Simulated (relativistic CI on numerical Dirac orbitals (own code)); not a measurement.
Level scheme of Rg88+

These numbers are calculated, not measured: Dirac-Coulomb-Breit CI, separate exchange-only KLI orbitals for each configuration, a model potential for QED, unscaled Slater integrals (own radial code, finite nucleus).

CI space (outside the closed core [Ne]): 3s2.3p6.3d5, 3s2.3p5.3d6, 3s2.3p4.3d7, 3s.3p6.3d6, 3p6.3d7, 3s.3p5.3d7, 3s2.3p6.3d4.4s, 3s2.3p6.3d4.4p, 3s2.3p4.3d6.4s, 3s2.3p6.3d4.4d, 3s2.3p5.3d5.4s, 3s2.3p6.3d4.4f, 3s2.3p4.3d6.4p, 3s2.3p6.3d3.4s2, 3s2.3p5.3d5.4p, 3s2.3p6.3d3.4s.4p, 3s.3p5.3d6.4s, 3s2.3p6.3d3.4s.4d, 3s2.3p6.3d4.5s, 3s2.3p6.3d3.4p2, 3s2.3p5.3d4.4s2, 3s.3p6.3d5.4s, 3s2.3p6.3d4.5d, 3s2.3p6.3d4.5g, 3s2.3p6.3d3.4d2, 3p6.3d5.4s2. Levels of other configurations are missing.

The lowest level is 3s2.3p6.3d5 2D_5/2, with 29 % of that term; Hund's rules for 3s2.3p6.3d5 give 6S with J = 5/2, of which the calculation keeps J, while another term leads.

```
No.  Configuration  Term     J   E (eV)    %  Landé g           jj configuration (%)
  1    3s2.3p6.3d5    2D   5/2     0.00   29    1.188                    3d5/2 (100)
  2    3s2.3p6.3d5    4P   5/2   456.01   27    1.282          3d3/2^3 3d5/2^2 (100)
  3    3s2.3p6.3d5    2H  11/2   470.43   49    1.065          3d3/2^3 3d5/2^2 (100)
  4    3s2.3p6.3d5    4G   7/2   472.12   28    1.144          3d3/2^3 3d5/2^2 (100)
  5    3s2.3p6.3d5    4D   3/2   478.17   36    1.069          3d3/2^3 3d5/2^2 (100)
  6    3s2.3p6.3d5    2G   9/2   483.46   40    1.104          3d3/2^3 3d5/2^2 (100)
  7    3s2.3p6.3d5    2D   5/2   492.28   44    1.099          3d3/2^3 3d5/2^2 (100)
  8    3s2.3p6.3d5    2G   7/2   498.79   39    1.037          3d3/2^3 3d5/2^2 (100)
  9    3s2.3p6.3d5    2S   1/2   504.62   39    1.638           3d3/2^3 3d5/2^2 (99)
 10    3s2.3p6.3d5    2D   3/2   535.58   69    0.801           3d3/2^3 3d5/2^2 (99)
 11    3s2.3p6.3d5    6S   5/2   927.27   41    1.325          3d3/2^2 3d5/2^3 (100)
 12    3s2.3p6.3d5    4G  11/2   938.00   52    1.074          3d3/2^2 3d5/2^3 (100)
 13    3s2.3p6.3d5    4D   7/2   941.32   53    1.191          3d3/2^2 3d5/2^3 (100)
 14    3s2.3p6.3d5    4G   9/2   942.81   66    1.122          3d3/2^2 3d5/2^3 (100)
 15    3s2.3p6.3d5    2I  13/2   943.11  100    1.047          3d3/2^2 3d5/2^3 (100)
 16    3s2.3p6.3d5    4D   1/2   957.03   80    0.369          3d3/2^2 3d5/2^3 (100)
 17    3s2.3p6.3d5    2F   5/2   957.64   43    1.006          3d3/2^2 3d5/2^3 (100)
 18    3s2.3p6.3d5    4P   3/2   957.84   54    1.133          3d3/2^2 3d5/2^3 (100)
 19    3s2.3p6.3d5    2H   9/2   964.64   54    1.073          3d3/2^2 3d5/2^3 (100)
 20    3s2.3p6.3d5    2G   7/2   968.37   61    0.958          3d3/2^2 3d5/2^3 (100)
 21    3s2.3p6.3d5    2D   3/2   973.30   80    0.847           3d3/2^2 3d5/2^3 (99)
 22    3s2.3p6.3d5    4F   5/2   975.95   66    1.032          3d3/2^2 3d5/2^3 (100)
 23    3s2.3p6.3d5    2G   7/2   984.49   50    1.005          3d3/2^2 3d5/2^3 (100)
 24    3s2.3p6.3d5    4P   1/2   986.92   53    1.711           3d3/2^2 3d5/2^3 (99)
 25    3s2.3p6.3d5    2G   9/2   999.86   82    1.090          3d3/2^2 3d5/2^3 (100)
 26    3s2.3p5.3d6   4G°  11/2  1004.54   44    1.222          3p3/2^3 3d5/2^2 (100)
 27    3s2.3p5.3d6   2D°   5/2  1020.43   32    1.203          3p3/2^3 3d5/2^2 (100)
 28    3s2.3p5.3d6   4F°   9/2  1022.36   38    1.206          3p3/2^3 3d5/2^2 (100)
 29    3s2.3p6.3d5    2P   3/2  1028.85   74    1.156          3d3/2^2 3d5/2^3 (100)
 30    3s2.3p5.3d6   4D°   7/2  1029.86   36    1.236          3p3/2^3 3d5/2^2 (100)
 31    3s2.3p6.3d5    2D   5/2  1037.21   84    1.155          3d3/2^2 3d5/2^3 (100)
 32    3s2.3p5.3d6   2P°   1/2  1042.16   44    1.067          3p3/2^3 3d5/2^2 (100)
 33    3s2.3p5.3d6   2F°   7/2  1064.67   30    1.179          3p3/2^3 3d5/2^2 (100)
 34    3s2.3p5.3d6   2P°   3/2  1080.20   37    1.279           3p3/2^3 3d5/2^2 (99)
 35    3s2.3p5.3d6   2D°   5/2  1099.47   29    1.161           3p3/2^3 3d5/2^2 (99)
 36    3s2.3p5.3d6   2P°   3/2  1101.34   28    1.278          3p3/2^3 3d5/2^2 (100)
 37    3s2.3p6.3d5    4P   5/2  1417.47   31    1.255            3d3/2 3d5/2^4 (100)
 38    3s2.3p6.3d5    2H  11/2  1430.85   51    1.057            3d3/2 3d5/2^4 (100)
 39    3s2.3p6.3d5    2F   7/2  1432.43   28    1.149            3d3/2 3d5/2^4 (100)
 40    3s2.3p6.3d5    4D   3/2  1439.08   34    1.026            3d3/2 3d5/2^4 (100)
 41    3s2.3p6.3d5    2G   9/2  1444.58   45    1.099            3d3/2 3d5/2^4 (100)
 42    3s2.3p6.3d5    2D   5/2  1453.72   51    1.093            3d3/2 3d5/2^4 (100)
 43    3s2.3p6.3d5    2G   7/2  1459.95   43    1.021            3d3/2 3d5/2^4 (100)
 44    3s2.3p5.3d6   6F°  11/2  1469.33   46    1.216   3p3/2^3 3d3/2^3 3d5/2^3 (99)
 45    3s2.3p6.3d5    2S   1/2  1469.61   40    1.504             3d3/2 3d5/2^4 (99)
 46    3s2.3p5.3d6   6F°   9/2  1473.96   36    1.293  3p3/2^3 3d3/2^3 3d5/2^3 (100)
 47    3s2.3p5.3d6   4H°  13/2  1474.28   66    1.151  3p3/2^3 3d3/2^3 3d5/2^3 (100)
 48    3s2.3p5.3d6   4I°  15/2  1484.80   63    1.120  3p3/2^3 3d3/2^3 3d5/2^3 (100)
 49    3s2.3p5.3d6   4P°   5/2  1487.94   24    1.238  3p3/2^3 3d3/2^3 3d5/2^3 (100)
 50    3s2.3p5.3d6   2D°   3/2  1488.32   31    1.002  3p3/2^3 3d3/2^3 3d5/2^3 (100)
 51    3s2.3p5.3d6   4F°   7/2  1488.64   32    1.302  3p3/2^3 3d3/2^3 3d5/2^3 (100)
 52    3s2.3p5.3d6   6D°   9/2  1490.40   23    1.192  3p3/2^3 3d3/2^3 3d5/2^3 (100)
 53    3s2.3p5.3d6   2F°   7/2  1493.92   35    1.109  3p3/2^3 3d3/2^3 3d5/2^3 (100)
 54    3s2.3p5.3d6   2I°  13/2  1499.27   46    1.103  3p3/2^3 3d3/2^3 3d5/2^3 (100)
 55    3s2.3p6.3d5    2D   3/2  1499.55   72    0.819             3d3/2 3d5/2^4 (99)
 56    3s2.3p5.3d6   4G°  11/2  1502.99   42    1.129  3p3/2^3 3d3/2^3 3d5/2^3 (100)
 57    3s2.3p5.3d6   4P°   1/2  1504.77   35    1.677  3p3/2^3 3d3/2^3 3d5/2^3 (100)
 58    3s2.3p5.3d6   2G°   9/2  1505.17   33    1.108  3p3/2^3 3d3/2^3 3d5/2^3 (100)
 59    3s2.3p5.3d6   2P°   3/2  1509.27   26    1.248  3p3/2^3 3d3/2^3 3d5/2^3 (100)
 60    3s2.3p5.3d6   4D°   7/2  1513.05   30    1.140  3p3/2^3 3d3/2^3 3d5/2^3 (100)
 61    3s2.3p5.3d6   4D°   5/2  1522.60   19    1.131  3p3/2^3 3d3/2^3 3d5/2^3 (100)
 62    3s2.3p5.3d6   4G°   9/2  1528.07   36    1.125  3p3/2^3 3d3/2^3 3d5/2^3 (100)
 63    3s2.3p5.3d6   2P°   3/2  1530.83   35    1.133   3p3/2^3 3d3/2^3 3d5/2^3 (99)
 64    3s2.3p5.3d6   4D°   5/2  1531.37   42    1.234  3p3/2^3 3d3/2^3 3d5/2^3 (100)
 65    3s2.3p5.3d6   2H°  11/2  1538.88   59    1.102  3p3/2^3 3d3/2^3 3d5/2^3 (100)
 66    3s2.3p5.3d6   2F°   7/2  1540.95   41    1.078  3p3/2^3 3d3/2^3 3d5/2^3 (100)
 67    3s2.3p5.3d6   2F°   5/2  1544.86   25    1.173   3p3/2^3 3d3/2^3 3d5/2^3 (99)
 68    3s2.3p5.3d6   2F°   7/2  1545.63   26    1.122   3p3/2^3 3d3/2^3 3d5/2^3 (99)
 69    3s2.3p5.3d6   2D°   3/2  1549.12   41    1.157  3p3/2^3 3d3/2^3 3d5/2^3 (100)
 70    3s2.3p5.3d6   4P°   1/2  1552.19   32    1.270   3p3/2^3 3d3/2^3 3d5/2^3 (99)
```

Energies count from the lowest computed level; ° marks odd parity. Filled j subshells are mostly left out of the jj labels.

The mean weight of the leading LS term, summed over parents, in these 70 levels is 45 %, and that of the leading jj configuration (from the same eigenvectors) 100 %, so jj coupling describes them better and the LS labels are nominal.

At this charge energies of transitions that change n are usually good to better than 1 %, and those within a shell (Δn = 0) to a few per cent.

LS names give the leading component of a level, which can be under half, so a name can repeat, a term be missing and a line seem to break the LS rules.

The run behind this took 16 s of wall time on one thread (processor not recorded).
